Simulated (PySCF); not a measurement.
# Pt(HCN)2 at several levels of theory

Computed with PySCF 2.14.0 (density fitting, no spin-orbit coupling) at the geometry relaxed with PBE0:

```xyz
7
Pt(HCN)2 (singlet)
Pt    0.0000    0.0000    0.0000
N     0.0000    0.0000    1.9040
C     0.0000    0.0000    3.0615
H     0.0000    0.0000    4.1389
N     0.0000    0.0000   -1.9040
C     0.0000    0.0000   -3.0615
H     0.0000    0.0000   -4.1389
```

```json
{"level": "PBE0", "basis": "Pt def2-SVP with ECP60, N def2-SVP, C def2-SVP, H def2-SVP", "state": "singlet", "HOMO (eV)": "-5.45", "gap (eV)": "4.65", "charge on Pt1 (e)": "-0.12", "dipole about the centre of mass (D)": "0.00", "largest force component (eV/Å)": "0.00"}
{"level": "CAM-B3LYP", "basis": "the same", "state": "singlet", "HOMO (eV)": "-6.56", "gap (eV)": "6.87", "charge on Pt1 (e)": "-0.20", "dipole about the centre of mass (D)": "0.00", "largest force component (eV/Å)": "1.10"}
{"level": "PBE0", "basis": "Pt def2-TZVP with ECP60, N def2-TZVP, C def2-TZVP, H def2-TZVP", "state": "singlet", "HOMO (eV)": "-5.46", "gap (eV)": "4.52", "charge on Pt1 (e)": "-0.32", "dipole about the centre of mass (D)": "0.00", "largest force component (eV/Å)": "0.76"}
{"level": "PBE0", "basis": "Pt x2c-SVPall, N x2c-SVPall, C x2c-SVPall, H x2c-SVPall", "state": "singlet", "HOMO (eV)": "-5.46", "gap (eV)": "4.63", "charge on Pt1 (e)": "-0.17", "dipole about the centre of mass (D)": "0.00", "largest force component (eV/Å)": "0.30"}
```

Charges are Mulliken's, which hang on the basis. The relaxation used the grid (50, 194), these runs (75, 302) or, all-electron (x2c bases, spin-free X2C Hamiltonian), (99, 590).

Q: A further run in the first row's basis gives HOMO (eV) -4.28, gap (eV) 2.69, charge on Pt1 (e) -0.18, dipole about the centre of mass (D) 0.00, largest force component (eV/Å) 1.76. Which level was it?
A. BLYP
B. B3LYP
C. PBE

A: A. The others give HOMO -5.31 eV (B3LYP); -4.44 eV (PBE).

In the first row's basis the gap widens with exact exchange: 2.7 eV for PBE, BLYP (none); 4.3 to 4.7 eV for B3LYP, PBE0 (a fixed share); 6.9 eV for CAM-B3LYP (rising or full at long range).

Timing: 7 timed runs behind this (inputs of 7 atoms) needed 3.8 to 29 s of wall time each (median 5.1 s), on 2 threads of Arm Neoverse V2. The hosts were shared, so the times are rough.
